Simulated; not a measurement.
A search over several starts for the lowest SCF solution of Eu(SMe)3 (C₃H₉EuS₃) at the given spin, in a small basis.

```yaml
crystal:
  periodic: [false, false, false]
  atoms:
    - {symbol: Eu, position_ang: [0.136350, 0.916662, 1.188182]}
    - {symbol: S, position_ang: [2.625003, -0.024963, 0.635882]}
    - {symbol: C, position_ang: [1.831768, -0.578474, -0.905842]}
    - {symbol: H, position_ang: [0.723471, -0.678539, -0.831250]}
    - {symbol: H, position_ang: [2.208210, -1.571313, -1.188755]}
    - {symbol: H, position_ang: [2.050376, 0.124703, -1.722679]}
    - {symbol: S, position_ang: [-0.267776, 3.259881, -0.063311]}
    - {symbol: C, position_ang: [-1.555544, 2.358886, -0.984809]}
    - {symbol: H, position_ang: [-1.596813, 1.265437, -0.776010]}
    - {symbol: H, position_ang: [-1.395630, 2.475669, -2.066539]}
    - {symbol: H, position_ang: [-2.551773, 2.756575, -0.737827]}
    - {symbol: S, position_ang: [-1.665125, -1.062284, 0.849839]}
    - {symbol: C, position_ang: [-0.361278, -2.127754, 1.538987]}
    - {symbol: H, position_ang: [0.638456, -1.630508, 1.621527]}
    - {symbol: H, position_ang: [-0.191716, -3.002918, 0.895491]}
    - {symbol: H, position_ang: [-0.627989, -2.481060, 2.547103]}
basis:
  gaussian: {orbitals: def2-SVP, initial_orbitals: start.molden}
magnetization: {spin_polarized: true, initial_magnetization: 6}
hamiltonian: {xc: pbe, dispersion: d4}
output: {orbitals: {seedname: orbitals}}
```

The file start.molden holds the orbitals of an earlier run on this structure, at another level or in another basis.

```sh
$ dft run in.yaml --threads 4 --pin off --events-out ev --progress --plain --max-ram 6963MiB
```

Shortened log:

```
Functional definition: PBE
basis functions trapped inside cores are left out: 1
2307 factors; their error is unknown
mean field evaluation 1: about -55067.1147 eV, gradient 7.0e0 eV
mean field evaluation 2: about -55067.2821 eV, gradient 2.2e-1 eV
mean field evaluation 4: about -55067.1938 eV, gradient 7.2e-2 eV
mean field evaluation 8: about -55067.1939 eV, gradient 1.7e-5 eV
mean field evaluation 16: about -55067.1939 eV, gradient 3.3e-6 eV
mean field evaluation 32: about -55066.1711 eV, gradient 1.5e1 eV
mean field evaluation 64: about -55067.0234 eV, gradient 3.0e0 eV
mean field -55067.19385837 eV, -2023.6820484105 hartree, gradient 3.3e-6 eV, S^2 12.636153; 11 other end points of the search recorded, 0 dependent functions left out
reference -55067.19395186 eV, -2023.6820518464 hartree; 58, 52 occupied and 160, 166 virtual orbitals, 2307 factors
Total energy: -55067.67136534 eV, -2023.6995964679 hartree
```

It took 41 s on 4 threads of Arm Neoverse V2 on a shared host, peak host memory 0.62 GiB.

In the def2 sets Eu takes a core potential; there is no spin–orbit coupling. With an open 4f shell the SCF may have ended on a state above the lowest. The charge 0 septet is spin-contaminated (final ⟨S²⟩ up to 12.64, 12.00 for a pure state). The gap within one spin of the charge 0 septet nearly closes, so an electron or hole may be smeared out by delocalisation error. No other spin state of charge 0 was run. The geometry of the septet was relaxed on an unsound state (⟨S²⟩ 12.69, where a pure state has 12.00).
